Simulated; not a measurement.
Values are calculated unless marked as measured or tabulated.
N+, 6 electrons, occupied as [He] 2p4 (not the ground configuration).

Level of theory: Dirac Kohn-Sham, PBE, spin-unpolarised, spherical densities, finite nucleus; open shells fill j = l - 1/2 first; Fermi nuclear charge, rms radius 2.5582 fm (a radial shooting solver on a logarithmic mesh with Libxc functionals).

Energy parts (eV):
total: -1444.592
kinetic: 1442.411
electron-nucleus: -3324.812
Hartree: 603.386
exchange-correlation: -165.578

Orbitals (lengths in bohr, moments of r in powers of bohr; <r^-3> diverges for s and p1/2; r(max) is where P^2 peaks):
[
 {"orbital": "1s1/2", "occ.": "2", "eigenvalue (eV)": "-402.0663", "r(max)": "0.1480", "<r^-3>": "-", "<r^2>": "0.07122", "<r^4>": "0.01336"},
 {"orbital": "2s1/2", "occ.": "0", "eigenvalue (eV)": "-32.6904", "r(max)": "0.9911", "<r^-3>": "-", "<r^2>": "1.865", "<r^4>": "6.502"},
 {"orbital": "2p1/2", "occ.": "2", "eigenvalue (eV)": "-20.9061", "r(max)": "0.9229", "<r^-3>": "-", "<r^2>": "2.081", "<r^4>": "9.702"},
 {"orbital": "2p3/2", "occ.": "2", "eigenvalue (eV)": "-20.8824", "r(max)": "0.9237", "<r^-3>": "3.815", "<r^2>": "2.085", "<r^4>": "9.732"}
]

The highest occupied level is 2p3/2 at -20.882 eV. The configuration is held as typed, so some empty levels lie below it. The density falls to 0.001 e/bohr^3 at r = 3.14 bohr.

Timing: the run behind this took 0.06 s (wall time) on one thread (processor not recorded).
